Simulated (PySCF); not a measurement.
Atoms are numbered as in `[CH3:1][O:2][C:3](=[O:4])[CH2:5][C:6]#[N+:7][GaH3-:8]` (H(Xn): hydrogen on atom n).

Geometry: PBE0-D3(BJ)/def2-SVP; GIAO shifts from PySCF, gas phase, non-relativistic, averaged over equivalent atoms.

At PBE0/pcSseg-1 (200 basis functions, 61 s wall time on 1 thread of an Arm Neoverse N1, shared host):
| atoms | δ (ppm) |
| --- | --- |
| C3 | 165.1 |
| C6 | 122.2 |
| C1 | 54.5 |
| C5 | 23.8 |
| O4 | 443.9 |
| O2 | 203.7 |
| N7 | 261.4 |
| Ga8 | 177.0 |
| H(Ga8) | 4.28 |
| H(C1) | 3.88 |
| H(C5) | 3.26 |

δ = σ(ref) − σ, references computed at the same level: 13C (σref 184.41) and 1H (σref 31.27) against TMS; 17O (σref 334.56) vs H2O; NH3 for 15N (σref 265.67); 71Ga (σref 1710.18) vs GaH4-.

Problem. What do these become at mPW1PW91/pcSseg-1?

Solution. 
```json
{"atoms": "C3", "δ at mPW1PW91/pcSseg-1": "165.3", "change": "+0.2"}
{"atoms": "C6", "δ at mPW1PW91/pcSseg-1": "122.0", "change": "-0.2"}
{"atoms": "C1", "δ at mPW1PW91/pcSseg-1": "54.7", "change": "+0.2"}
{"atoms": "C5", "δ at mPW1PW91/pcSseg-1": "24.0", "change": "+0.2"}
{"atoms": "O4", "δ at mPW1PW91/pcSseg-1": "443.4", "change": "-0.5"}
{"atoms": "O2", "δ at mPW1PW91/pcSseg-1": "203.4", "change": "-0.3"}
{"atoms": "N7", "δ at mPW1PW91/pcSseg-1": "261.0", "change": "-0.4"}
{"atoms": "Ga8", "δ at mPW1PW91/pcSseg-1": "175.2", "change": "-1.8"}
{"atoms": "H(Ga8)", "δ at mPW1PW91/pcSseg-1": "4.26", "change": "-0.02"}
{"atoms": "H(C1)", "δ at mPW1PW91/pcSseg-1": "3.87", "change": "-0.01"}
{"atoms": "H(C5)", "δ at mPW1PW91/pcSseg-1": "3.26", "change": "+0.00"}
```

Chemical shifts δ = σref − σ; 13C (σ = 183.54 ppm) and 1H (σ = 31.32 ppm) vs TMS; 17O (σ = 333.30 ppm) against H2O; NH3 for 15N (σ = 264.17 ppm); 71Ga (σ = 1703.24 ppm) vs GaH4-, all at this level.

The largest change is at Ga8 (Ga bonded to N, 3 H). Cost: 200 basis functions, 55 s wall time on 1 thread of an Arm Neoverse N1, shared host. The order of the carbon signals is the same at both levels.

Relativistic effects, spin–orbit coupling among them, are left out; they matter for Ga and for the light atoms bonded to it. Unscaled 17O shifts of doubly bonded oxygen tend to come out too high, by tens of ppm or more. Experimental scales use liquid or dissolved standards, which lie at an offset from isolated NH3 (liquid NH3: subtract about 20 ppm) and H2O (liquid H2O: subtract about 36 ppm). Unscaled 15N shifts of sp2 nitrogen come out 20 to 40 ppm too high even then.
